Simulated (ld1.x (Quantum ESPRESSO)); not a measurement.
# antimony (Sb): RRKJ pseudisation with LDA (PZ), fully relativistic reference atom.

* Element: Sb
* Generator: ld1.x (Quantum ESPRESSO) 7.5
* Type: norm-conserving RRKJ (Kleinman–Bylander form)
* Functional: LDA (PZ)
* Relativity: fully relativistic
* Frozen core: [Kr]
* Valence charge: 15
* Reference configuration: 4d10 5s2 5p3
* Partial waves: 5p (bound): rc 1.60 bohr; 4d (bound): rc 1.55 bohr; 5s (bound): rc 1.60 bohr
* Local potential: the s channel
* Core correction: Bessel-smoothed model core inside 1.20 bohr
* rho0: 0.005

Open shells are filled in proportion to 2j + 1 (rel_dist='average').

All-electron outer shells of the reference configuration (LDA (PZ), scalar-relativistic, ld1.x):

```json
{"shell": "4s", "level (eV)": "-148.49", "outermost node (bohr)": "0.39", "outermost maximum (bohr)": "0.73"}
{"shell": "4p", "level (eV)": "-101.60", "outermost node (bohr)": "0.39", "outermost maximum (bohr)": "0.76"}
{"shell": "4d", "level (eV)": "-33.55", "outermost node (bohr)": "0.38", "outermost maximum (bohr)": "0.84"}
{"shell": "5s", "level (eV)": "-13.09", "outermost node (bohr)": "0.95", "outermost maximum (bohr)": "1.88"}
{"shell": "5p", "level (eV)": "-5.00", "outermost node (bohr)": "1.04", "outermost maximum (bohr)": "2.32"}
```

(1) Does this generation succeed?

Answers

(1) No. ld1.x (Quantum ESPRESSO) 7.5 stopped with "compute_chi: n is too large": the Bessel-function wave could not be built (negative determinant in compute_phi), and the routine for χ then failed on it.

Timing: the calculation behind this lasted 1.1 s of wall time on one thread (processor not recorded).
